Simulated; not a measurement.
All-electron atom: Rf III in [Rn] 5f14 6f2 (not the ground configuration).

Calculated with a radial shooting solver on a logarithmic mesh with Libxc functionals: scalar-relativistic Kohn-Sham, PBE, spin-polarised, spherical densities, point nucleus; open shells are filled with parallel spins first (spin-orbit coupling, left out, can overturn this in heavy ions).

Energy parts (Ry):
| part | energy |
|---|---|
| total | -77045.7907 |
| kinetic | 97217.9414 |
| electron-nucleus | -200954.1806 |
| Hartree | 27875.7615 |
| exchange-correlation | -1185.3130 |

Orbitals (lengths in bohr, moments of r in powers of bohr; <r^-3> diverges for s and p1/2):
| orbital | occ. | eigenvalue (Ry) | <r^-3> | <r> | <r^4> |
|---|---|---|---|---|---|
| 1s up | 1 | -11638.02 | - | 0.01119 | 9.732e-08 |
| 1s down | 1 | -11638.02 | - | 0.01119 | 9.732e-08 |
| 2s up | 1 | -2288.494 | - | 0.04696 | 0.00001247 |
| 2s down | 1 | -2288.494 | - | 0.04696 | 0.00001247 |
| 2p up | 3 | -1795.922 | 81830 | 0.04577 | 0.00001338 |
| 2p down | 3 | -1795.922 | 81830 | 0.04577 | 0.00001338 |
| 3s up | 1 | -600.9327 | - | 0.1218 | 0.0004404 |
| 3s down | 1 | -600.9324 | - | 0.1218 | 0.0004404 |
| 3p up | 3 | -468.0670 | 20860 | 0.1295 | 0.0005950 |
| 3p down | 3 | -468.0667 | 20860 | 0.1295 | 0.0005950 |
| 3d up | 5 | -375.9172 | 2028 | 0.1187 | 0.0004699 |
| 3d down | 5 | -375.9170 | 2028 | 0.1187 | 0.0004699 |
| 4s up | 1 | -165.1771 | - | 0.2609 | 0.008409 |
| 4s down | 1 | -165.1769 | - | 0.2609 | 0.008409 |
| 4p up | 3 | -122.1150 | 5845 | 0.2876 | 0.01275 |
| 4p down | 3 | -122.1149 | 5845 | 0.2876 | 0.01275 |
| 4d up | 5 | -86.98895 | 529.7 | 0.2969 | 0.01556 |
| 4d down | 5 | -86.98880 | 529.7 | 0.2969 | 0.01556 |
| 4f up | 7 | -52.39893 | 123.3 | 0.2851 | 0.01512 |
| 4f down | 7 | -52.39865 | 123.3 | 0.2851 | 0.01512 |
| 5s up | 1 | -40.59404 | - | 0.5242 | 0.1313 |
| 5s down | 1 | -40.59323 | - | 0.5242 | 0.1313 |
| 5p up | 3 | -26.64503 | 1560 | 0.5999 | 0.2311 |
| 5p down | 3 | -26.64409 | 1560 | 0.5999 | 0.2312 |
| 5d up | 5 | -14.37714 | 120.3 | 0.6883 | 0.4316 |
| 5d down | 5 | -14.37623 | 120.3 | 0.6883 | 0.4316 |
| 5f up | 7 | -3.20186 | 16.47 | 0.9316 | 2.062 |
| 5f down | 7 | -3.20025 | 16.49 | 0.9309 | 2.049 |
| 6s up | 1 | -7.63052 | - | 1.134 | 2.934 |
| 6s down | 1 | -7.62907 | - | 1.133 | 2.927 |
| 6p up | 3 | -4.32805 | 250.8 | 1.427 | 7.675 |
| 6p down | 3 | -4.32226 | 251.6 | 1.426 | 7.626 |
| 6f up | 2 | -0.56782 | 0.2743 | 4.796 | 991.2 |

The highest occupied level is 6f up at -7.726 eV. Spin moment in Bohr magnetons: 2. The density falls to 0.001 e/bohr^3 at r = 5.55 bohr. Summed over all electrons, <r^2> = 94.34 bohr^2, which gives a Langevin (diamagnetic) susceptibility term of -74.7 x 10^-6 cm^3/mol.

Timing: the run behind this took 0.39 s (wall time) on one thread (processor not recorded).
